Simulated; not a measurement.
All-electron atom: Rn XIX in [Xe] 4f14 (the NIST ground configuration).

Method: scalar-relativistic Kohn-Sham, BLYP, spin-polarised, spherical densities, finite nucleus; Fermi nuclear charge, rms radius 5.6915 fm; computed with a radial shooting solver on a logarithmic mesh with Libxc functionals.

Energy parts (eV):
| part | energy |
|---|---|
| total | -637803.97 |
| kinetic | 731293.51 |
| electron-nucleus | -1573340.00 |
| Hartree | 215290.99 |
| exchange-correlation | -11048.47 |

Orbitals (lengths in bohr, moments of r in powers of bohr; <r^-3> diverges for s and p1/2; r(max) is where P^2 peaks):
| orbital | occ. | eigenvalue (eV) | r(max) | <r^2> | <r^-3> | <r^4> |
|---|---|---|---|---|---|---|
| 1s | 2 | -98954.52 | 0.009128 | 0.0003153 | - | 2.784e-07 |
| 2s | 2 | -18343.00 | 0.05342 | 0.004751 | - | 0.00003933 |
| 2p | 6 | -15621.54 | 0.04490 | 0.004117 | 35860 | 0.00003372 |
| 3s | 2 | -4787.935 | 0.1507 | 0.03045 | - | 0.001397 |
| 3p | 6 | -4017.820 | 0.1518 | 0.03192 | 8483 | 0.001594 |
| 3d | 10 | -3279.210 | 0.1238 | 0.02646 | 997.5 | 0.001222 |
| 4s | 2 | -1427.219 | 0.3370 | 0.1427 | - | 0.02917 |
| 4p | 6 | -1174.047 | 0.3569 | 0.1639 | 2161 | 0.03927 |
| 4d | 10 | -895.7131 | 0.3609 | 0.1802 | 228.9 | 0.05010 |
| 4f | 14 | -592.2159 | 0.3182 | 0.1868 | 49.52 | 0.06263 |
| 5s | 2 | -555.0953 | 0.7024 | 0.5943 | - | 0.4851 |
| 5p | 6 | -472.9903 | 0.7681 | 0.7151 | 551.8 | 0.7066 |

The highest occupied level is 5p at -472.99 eV. The electron density at the nucleus is 4.096e+06 e/bohr^3 (large components only). Summed over all electrons, <r^2> = 11.72 bohr^2, which gives a Langevin (diamagnetic) susceptibility term of -9.28 x 10^-6 cm^3/mol.

Time and hardware: the calculation behind this took 0.24 s of wall time on one thread (processor not recorded).
